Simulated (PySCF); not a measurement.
Isomers of CH8Si3. Isolated molecules, 0 K electronic values unless said otherwise. One relaxed conformer stands for each flexible species; it need not be the lowest. Strings in code marks are SMILES. All members: neutral, multiplicity 1. Level: ωB97X-D3(BJ)/def2-TZVP // PBE0-D3(BJ)/def2-TZVP (PySCF), beside PBE-D3(BJ)/def2-TZVP // PBE0-D3(BJ)/def2-TZVP (PySCF) at the same geometries. 

| species | HOMO–LUMO gap, PBE (eV) | HOMO–LUMO gap, ωB97X-D3(BJ) (eV) |
|---|---|---|
| `[SiH2]=[SiH]C[SiH3]` (Si–Si–C–Si torsion 71°) | 2.46 | withheld |
| `C[SiH2][SiH]=[SiH2]` (C–Si–Si–Si torsion 105°) | 2.54 | 7.88 |
| `C/[SiH]=[SiH]/[SiH3]` | 2.60 | 7.96 |
| `C[Si](=[SiH2])[SiH3]` | 2.63 | 8.00 |
| `[SiH2]=C([SiH3])[SiH3]` | 3.40 | 9.33 |
| `[SiH3][Si@@H]1C[SiH2]1` | 4.41 | 10.33 |
| `C1[SiH2][SiH2][SiH2]1` | 4.50 | 10.61 |

**Question.** Fit y = a + b·x, y being the HOMO–LUMO gap at the first level, to the 6 complete rows by least squares, with x = the PBE value in eV. Give a, b and the rms residual, and predict the withheld value.

**Answer.** Means of the 6 rows: x̄ = 3.3467, ȳ = 9.0183 eV. Σ(x − x̄)² = 4.1855 and Σ(x − x̄)(y − ȳ) = 5.6854, so b = 1.358 and a = ȳ − b·x̄ = 4.473 eV. The rms residual is 0.116 eV. At x = 2.46 the line gives 7.81 eV, outside the range of the fitted rows. The run for `[SiH2]=[SiH]C[SiH3]` (Si–Si–C–Si torsion 71°) gave 7.77 eV, so the line is off by 0.04 eV, within twice the rms residual.

Codes: PySCF.
